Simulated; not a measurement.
The numbers below are computed, except where a source is named.
Kinetic energies: the exact non-interacting value of the Kohn-Sham orbitals and orbital-free approximations, in hartree. Species: Cu+ [Ar] 3d10; Sr2+ [Kr]; Rn [Rn]. Code: a radial shooting solver on a logarithmic mesh with Libxc functionals. Model: non-relativistic Kohn-Sham, PBE, spin-polarised, spherical densities, point nucleus. Every spin shell is full or empty, so the densities are truly spherical. Functionals are evaluated on that one density, not self-consistently.

functional,Cu+,Sr2+,Rn
exact,1638.82,3130.71,21865.8
Thomas-Fermi,1533.1,2950.4,20883
von Weizsacker,818.50,1425.7,7553.2
TF + vW,2351.6,4376.1,28436
TF + vW/9,1624.0,3108.9,21722
TF + vW/5,1696.8,3235.6,22394
LC94,1636.5,3132.6,21874
APBEK,1638.0,3134.9,21879
revAPBEK,1642.0,3141.4,21908
Perdew 92,1624.2,3109.2,21724
Thakkar,1629.4,3115.7,21694
Pearson,1616.7,3098.8,21691
LKT,2026.4,3799.2,25254
PG1,1946.0,3658.4,24505
DePristo-Kress,1635.1,3128.9,21825
Ernzerhof,1630.5,3119.2,21766

Timing: 3 timed runs behind this took 0.2 to 0.32 s of wall time each, on one thread (processor not recorded).
